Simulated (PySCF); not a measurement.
An unknown is described by computed data only.

Formula: C6H11NSi2.

* Rotational structure: rotational constants A, B, C: 2.048, 0.840, 0.634 GHz [GFN2-xTB]
* 13C NMR: chemical shifts (computed TMS as zero) by class: 157.9 (1 C), 134.3 (2 C), 125.6 (1 C), 125.5 (2 C) ppm [GIAO PBE0/pcSseg-1]
* 1H NMR: chemical shifts (computed TMS as zero) by class: 7.55 (2 H), 7.18 (1 H), 7.09 (2 H), 4.92 (6 H) ppm [GIAO PBE0/pcSseg-1]
* NMR, other nuclei: isotropic shieldings of nuclei other than C and H, by class: 227 (1 N), 398 (2 Si) ppm [GIAO PBE0/pcSseg-1]
* Dipole: 0.22 D [PBE0/pcSseg-1]

Gas-phase values; electronic properties from PySCF, density fitting. Levels stand in brackets. Geometry: GFN2-xTB; no solvent, vibrations or thermal averaging. NMR classes are plain means over equivalent atoms (diastereotopic ones count apart unless rotation or inversion swaps them), as if these changed places fast.

**Question.** Propose a structure and show how it fits.

**Answer.** Numbering: `[SiH3:1][N:2]([SiH3:3])[c:4]1[cH:5][cH:6][cH:7][cH:8][cH:9]1`. Its formula, C6H11NSi2, gives 4 degrees of unsaturation: 1 ring and 3 π bonds in the structure found (Kekulé form). 6 carbons fall into 4 classes; from least to most shielded: aromatic carbon bearing nitrogen [C4] (157.9 ppm), aromatic CH carbon [C6/C8] (134.3 ppm, 2 C), aromatic CH carbon [C7] (125.6 ppm), aromatic CH carbon [C5/C9] (125.5 ppm, 2 C). Hydrogen classes from least to most shielded: 2 H on the meta carbons, C6/C8 (7.55 ppm), 1 H on the para carbon, C7 (7.18 ppm), 2 H on the ortho carbons, C5/C9 (7.09 ppm), 6 H on 2 SiH3 silicons, Si1/Si3 (4.92 ppm). The other shieldings belong to: 227 ppm, nitrogen bridging silicon atoms [N2]; 398 ppm, SiH3 silicon [Si1/Si3]. The optimised geometry has point group C2 and is an asymmetric top. Structure: `[SiH3]N([SiH3])c1ccccc1`. Computed isomers that give other values at the same levels: `[SiH3]N([SiH3])C=C1C=CC=C1` (13C chemical shifts (computed TMS as zero) by class: 155.2 (1 C), 135.8 (1 C), 132.1 (1 C), 132.1 (1 C), 129.6 (1 C), 118.7 (1 C) ppm); `[SiH3]/C=C/[SiH2]n1cccc1` (13C chemical shifts (computed TMS as zero) by class: 159.6 (1 C), 155.1 (1 C), 126.7 (2 C), 117.8 (2 C) ppm); `c1ccn(C2[SiH2]C[SiH2]2)c1` (13C chemical shifts (computed TMS as zero) by class: 122.3 (2 C), 114.0 (2 C), 43.3 (1 C), -9.8 (1 C) ppm). The assignments are read from this structure; whether some other isomer fits the data as well wasn't checked.

Shape of the structure used: `[SiH3:1][N:2]([SiH3:3])[c:4]1[cH:5][cH:6][cH:7][cH:8][cH:9]1`: Si1–N2–C4–C5 -35°.

Run times: 4 timed runs behind this (PBE0/pcSseg-1 NMR shielding; inputs of 20 atoms) took 48 s to 3.8 min of wall time each, on one thread of Intel Xeon at 2.5 GHz or Intel Xeon at 2.7 GHz (where recorded). Some hosts were shared, so the times are rough.
